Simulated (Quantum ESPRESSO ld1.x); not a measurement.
This ld1.x (Quantum ESPRESSO 7.5) run is given with its output. Can the result be used, and if not, why?

```
 &input
    zed=79.0,
    iswitch=1,
    rel=1,
    lsd=1,
    dft='PW',
    config='[Kr] 4d10 4f14 5s2 5p5 5d10 6s1 5f1 6p0 7s0 6d0 6f0',
    verbosity='high',
    prefix='ld1',
    max_out_wfc=37,
    file_charge='ld1.rho',
 /
```

```
     Program LD1 v.7.5 starts

     Message from routine scf:
     warning: at least one error in KS equations
     --------------------------- All-electron run ----------------------------

     scalar relativistic calculation

     atomic number is 79.00
     dft =PW   lsd =1 sic =0 latt =0  beta=0.20 tr2=1.0E-14
     Exchange-correlation= PW
                           (   1   4   0   0   0   0   0)
     mesh =2123 r(mesh) = 100.13829 a.u. xmin = -8.00 dx = 0.00800
     1 Ry =  13.60569312 eV, c = 137.03599908

     n l     nl                  e(Ry)          e(Ha)          e(eV)
     1 0     1S 1( 1.00)   -5934.222611073   -2967.111305537 -80739.2117698
     2 0     2S 1( 1.00)   -1048.007829553    -524.003914776 -14258.8729194
     2 1     2P 1( 3.00)    -906.408875241    -453.204437620 -12332.3210005
     3 0     3S 1( 1.00)    -248.154295753    -124.077147877  -3376.3111952
     3 1     3P 1( 3.00)    -207.094086581    -103.547043291  -2817.6585896
     4 0     4S 1( 1.00)     -54.658965960     -27.329482980   -743.6731173
     4 1     4P 1( 3.00)     -41.192639038     -20.596319519   -560.4544057
     3 2     3D 1( 5.00)    -163.186206442     -81.593103221  -2220.2614468
     4 2     4D 1( 5.00)     -25.030453311     -12.515226655   -340.5566665
     4 3     4F 1( 7.00)      -7.072356544      -3.536178272    -96.2243128
     5 0     5S 1( 1.00)      -9.031125210      -4.515562605   -122.8747182
     5 1     5P 1( 3.00)      -5.416373907      -2.708186954    -73.6935212
     5 2     5D 1( 5.00)      -1.411794227      -0.705897114    -19.2084390
     6 0     6S 1( 1.00)      -1.119956920      -0.559978460    -15.2377902
     5 3     5F 1( 1.00)       0.000000000       0.000000000      0.0000000
     6 1     6P 1( 0.00)      -0.582402395      -0.291201197     -7.9239883
     7 0     7S 1( 0.00)      -0.253405482      -0.126702741     -3.4477572
     6 2     6D 1( 0.00)      -0.162540215      -0.081270108     -2.2114723
     6 3     6F 1( 0.00)      -0.042177385      -0.021088692     -0.5738526
     1 0     1S 2( 1.00)   -5934.210117712   -2967.105058856 -80739.0417890
     2 0     2S 2( 1.00)   -1048.000332475    -524.000166238 -14258.7709165
     2 1     2P 2( 3.00)    -906.399106525    -453.199553262 -12332.1880903
     3 0     3S 2( 1.00)    -248.146098229    -124.073049115  -3376.1996622
     3 1     3P 2( 3.00)    -207.085184502    -103.542592251  -2817.5374707
     4 0     4S 2( 1.00)     -54.644719604     -27.322359802   -743.4792857
     4 1     4P 2( 3.00)     -41.177063157     -20.588531578   -560.2424850
     3 2     3D 2( 5.00)    -163.177560165     -81.588780083  -2220.1438082
     4 2     4D 2( 5.00)     -25.012148986     -12.506074493   -340.3076235
     4 3     4F 2( 7.00)      -7.048506657      -3.524253329    -95.8998186
     5 0     5S 2( 1.00)      -8.962922528      -4.481461264   -121.9467734
     5 1     5P 2( 2.00)      -5.347988907      -2.673994453    -72.7630959
     5 2     5D 2( 5.00)      -1.349195963      -0.674597981    -18.3567462
     6 0     6S 2( 0.00)      -1.064323988      -0.532161994    -14.4808656
     5 3     5F 2( 0.00)      -0.065044694      -0.032522347     -0.8849781
     6 1     6P 2( 0.00)      -0.536944468      -0.268472234     -7.3055017
     7 0     7S 2( 0.00)      -0.244309813      -0.122154906     -3.3240043
     6 2     6D 2( 0.00)      -0.152376954      -0.076188477     -2.0731941
     6 3     6F 2( 0.00)      -0.041871893      -0.020935947     -0.5696961

     final scf error:  1.9E-15 reached in  32 iterations

     Etot =  -37997.879764 Ry,  -18998.939882 Ha, -516987.491400 eV
     Total magnetization:    3.00 Bohr mag.

     Ekin =   42515.608045 Ry,   21257.804022 Ha,  578454.315995 eV
     Encl =  -94500.126473 Ry,  -47250.063237 Ha,-1285739.720879 eV
     Eh   =   14689.153607 Ry,    7344.576803 Ha,  199856.116211 eV
     Exc  =    -702.514943 Ry,    -351.257471 Ha,   -9558.202727 eV
```

Answer. No. The residual met the threshold, but the solution is spurious: no bound state was found for the occupied 5f up in the last potential (the eigenvalue is printed as zero or positive), so the printed total energy is not to be used.

The calculation behind this lasted 1.1 s of wall time on one thread (processor not recorded).
